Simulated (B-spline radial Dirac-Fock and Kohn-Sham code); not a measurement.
# Form factor and incoherent scattering function of Cm⁶¹⁺

System: the Cm⁶¹⁺ ion, [Ar] 3d10 4s2 4p5.

Calculated with a radial atomic solver, using relativistic Hartree-Fock (Dirac-Fock) wave functions, averaged over the configuration. f₀ is the Fourier transform of the spherical electron density, S the Waller-Hartree incoherent function, and s = sin θ/λ.

| s (Å⁻¹) | f₀ | S |
| --- | --- | --- |
| 0 | 35.000 | 0.000 |
| 0.05 | 34.981 | 0.019 |
| 0.1 | 34.925 | 0.076 |
| 0.15 | 34.832 | 0.170 |
| 0.2 | 34.702 | 0.300 |
| 0.25 | 34.536 | 0.465 |
| 0.3 | 34.336 | 0.664 |
| 0.35 | 34.102 | 0.893 |
| 0.4 | 33.835 | 1.151 |
| 0.45 | 33.538 | 1.435 |
| 0.5 | 33.212 | 1.742 |
| 0.6 | 32.479 | 2.418 |
| 0.7 | 31.652 | 3.156 |
| 0.8 | 30.747 | 3.936 |
| 0.9 | 29.782 | 4.740 |
| 1 | 28.774 | 5.555 |
| 1.1 | 27.739 | 6.367 |
| 1.2 | 26.692 | 7.169 |
| 1.4 | 24.617 | 8.721 |
| 1.6 | 22.635 | 10.185 |
| 1.8 | 20.801 | 11.551 |
| 2 | 19.141 | 12.815 |
| 2.5 | 15.722 | 15.536 |
| 3 | 13.094 | 17.753 |
| 3.5 | 10.963 | 19.662 |
| 4 | 9.208 | 21.370 |
| 5 | 6.755 | 24.263 |
| 6 | 5.464 | 26.500 |

f₀ starts at the number of electrons, 35, and has fallen to half at s ≈ 2.24 Å⁻¹. The sum of ⟨r²⟩ over the electrons is 1.019 bohr².
